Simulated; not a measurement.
An input meant for the cluster Al2Te2 (charge 0, singlet; atoms displaced at random, 0.03 Å in each coordinate).

```yaml
crystal:
  periodic: [false, false, false]
  atoms:
    - {symbol: Al, position_ang: [-1.117428, -2.467460, 2.338090]}
    - {symbol: Al, position_ang: [1.174099, 2.320810, -2.246370]}
    - {symbol: Te, position_ang: [-0.333396, 3.221015, 3.270178]}
    - {symbol: Te, position_ang: [0.287138, -3.146090, -3.099309]}
basis:
  gaussian: {orbitals: def2-TZVPP}
hamiltonian: {xc: {name: wB97}}
scf: {lower_state_search: off}
output: {forces: true}
```

```sh
$ dft run in.yaml --threads 4 --pin off --events-out ev --progress --plain --max-ram 4787MiB
```

Shortened log:

```
Functional definition: wB97
1310 factors; their error is unknown
408 factors; integrals over basis functions are off by at most 1.6e-4 eV
mean field evaluation 1: about -27765.5412 eV, gradient 2.9e1 eV
mean field evaluation 2: about -27673.5812 eV, gradient 7.7e1 eV
mean field evaluation 4: about -27763.1240 eV, gradient 3.6e1 eV
mean field evaluation 8: about -27772.4474 eV, gradient 2.7e0 eV
mean field evaluation 16: about -27772.5528 eV, gradient 1.8e0 eV
mean field evaluation 32: about -27772.8825 eV, gradient 1.5e-3 eV
mean field -27772.88249070 eV, -1020.6346063972 hartree, gradient 2.6e-6 eV, S^2 0.000000; 0 other end points of the search recorded, 0 dependent functions left out
reference -27772.88247796 eV, -1020.6346059291 hartree; 37, 37 occupied and 147, 147 virtual orbitals, 1310 factors
Total energy: -27772.88247796 eV, -1020.6346059291 hartree
Atom 0 at    -1.117428    -2.467460     2.338090 Å, force     0.155180     0.294926    -0.353063 eV/Å
Atom 1 at     1.174099     2.320810    -2.246370 Å, force    -0.160617    -0.370582     0.274380 eV/Å
Atom 2 at    -0.333396     3.221015     3.270178 Å, force     0.037855    -0.340342    -0.336207 eV/Å
Atom 3 at     0.287138    -3.146090    -3.099309 Å, force    -0.032418     0.415998     0.414890 eV/Å
Dipole moment:     0.031566     0.076261     0.136209 e Å
Checks for a lower state left out: stability, starts, cluster_reference, orbital_swaps, neighbouring_geometries, increment
```

In this input the geometry is stretched to more than twice its size. The calculation finished and met its thresholds. The result belongs to that input, not to the species as meant.

In the def2 sets Te takes a core potential; there is no spin–orbit coupling. The restricted singlet is unstable towards broken spin symmetry at other levels; at RKS ωB97/def2-TZVPP this wasn't settled.

The run behind this (4 atoms in its input) needed 7.5 s on 4 threads of Arm Neoverse V1. The host was shared with other jobs. The program was a development build.
